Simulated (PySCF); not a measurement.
**Ionisation energy of Np⁴⁷⁺ by level of theory**

Np⁴⁷⁺ [Kr] 4d10 → Np⁴⁸⁺ [Kr] 4d9 [4d3/2^4 4d5/2^5, M_J = 5/2], as a difference of total energies. Calculation: PySCF 2.14, in an uncontracted even-tempered set (16 s from 6.6 bohr⁻², ratio 2.8; 14 p from 8.5 bohr⁻², ratio 2.8; 9 d from 8.5 bohr⁻², ratio 2.8; 3 f from 38 bohr⁻², ratio 3); the two-component X2C-1e Hamiltonian. Correlated levels: [Ar] 3d10 frozen; the 90 highest virtual spinors dropped. "Screened" scales the spin-orbit matrix elements by Boettger's factors to mimic the two-electron term; Breit and QED terms are absent.

```tsv
method	ionisation energy (eV)
GHF (spin-free)	2699.1
GMP2 (spin-free)	2699.5
GHF (screened spin-orbit)	2674.3
GMP2 (screened spin-orbit)	2674.7
```

Breit and QED terms and the two-electron picture change are absent.

The spin-free rows lack the spin-orbit shift.

For comparison: 2675 ± 4 eV (theoretical estimate listed by NIST; NIST Atomic Spectra Database, ionization energies).
